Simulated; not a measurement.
Results of a calculation; reference values are marked as such.
Dispersion coefficients C6 (hartree bohr^6) between ground-configuration atoms and ions, from the Casimir-Polder integral (3/pi) of alpha_A(iw) alpha_B(iw). Level of theory: scalar-relativistic Kohn-Sham, PBE, spin-polarised, spherical densities, finite nucleus; open shells are filled with parallel spins first (spin-orbit coupling, left out, can overturn this in heavy ions); Fermi nuclear charge, rms radius of each element as measured or else 0.836 A^(1/3) + 0.57 fm (a radial shooting solver on a logarithmic mesh with Libxc functionals). Response by self-consistent Sternheimer equations with the Hartree and adiabatic LDA kernel, the relativistic mass of each level held fixed and spin-orbit coupling left out. For heavy and open-shell atoms this level of theory can miss by tens of per cent.

| C6 | Pt3+ | Rn | Au+ | Kr | Rh3+ | Os3+ | Ta+ | Bh | Th+ |
|---|---|---|---|---|---|---|---|---|---|
| Pt3+ | 37.58 |  |  |  |  |  |  |  |  |
| Rn | 118.3 | 444.7 |  |  |  |  |  |  |  |
| Au+ | 62.24 | 213.1 | 107.2 |  |  |  |  |  |  |
| Kr | 68.37 | 249.5 | 121.4 | 141.1 |  |  |  |  |  |
| Rh3+ | 28.85 | 90.09 | 47.62 | 52.17 | 22.17 |  |  |  |  |
| Os3+ | 38.60 | 123.7 | 64.44 | 71.28 | 29.60 | 39.71 |  |  |  |
| Ta+ | 97.17 | 383.0 | 179.1 | 211.8 | 73.78 | 102.1 | 340.0 |  |  |
| Bh | 140.0 | 546.1 | 256.6 | 303.1 | 106.3 | 146.9 | 480.8 | 681.5 |  |
| Th+ | 168.5 | 698.2 | 318.4 | 382.0 | 127.6 | 178.0 | 632.4 | 889.9 | 1194 |

Static polarisabilities (bohr^3): Pt3+ ([Xe] 4f14 5d7) 6.497, Rn ([Rn]) 36.01, Au+ ([Xe] 4f14 5d10) 14.37, Kr ([Kr]) 18.15, Rh3+ ([Kr] 4d6) 4.830, Os3+ ([Xe] 4f14 5d5) 7.100, Ta+ ([Xe] 4f14 5d3 6s1) 39.75, Bh ([Rn] 5f14 6d5 7s2) 53.25, Th+ ([Rn] 6d1 7s2) 83.97. The combination rule 2 Ca Cb / ((alpha_b/alpha_a) Ca + (alpha_a/alpha_b) Cb) gives 51.76 for Rh3+-Kr, against 52.17 from the integral.

Cost: 9 timed runs behind this took 1.7 to 8.2 s of wall time each (median 3.3 s), on one thread (processor not recorded).
